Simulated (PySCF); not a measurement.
F₂Sr, charge +1, doublet, geometry from GFN2-xTB (such geometries of metal compounds can be far from the true shape) (a state made from the parent by changing its charge; the spin is typed, not shown lowest) (core potentials on Sr).

PySCF was given this input:
```python
from pyscf import gto, scf, dft

mol = gto.M(
    atom='''
Sr   -0.51111909   -0.11805827   -0.04548426
F     0.91037426    1.34179717   -0.84459637
F     1.24768413   -0.84332893    1.03664102
''',
    basis='def2-qzvp',
    ecp={'Sr': 'def2-qzvp'},
    charge=1,
    spin=1,
    verbose=4,
)

mf = dft.UKS(mol)
mf.xc = 'pbe'
mf = mf.density_fit(auxbasis='def2-universal-jkfit')
mf.kernel()
mf.analyze()
```

Give the number of basis functions at the level DF-PBE/def2-QZVP run with PySCF.

163

What total energy does DF-PBE/def2-QZVP give?

-230.085595 Ha

Predict the <S^2> from DF-PBE/def2-QZVP.

0.754

What HOMO energy does DF-PBE/def2-QZVP give?

-14.35 eV

What nuclear repulsion energy does DF-PBE/def2-QZVP give?

58.2849 Eh

These values belong to the state on which the SCF converged, which isn't shown to be the lowest.
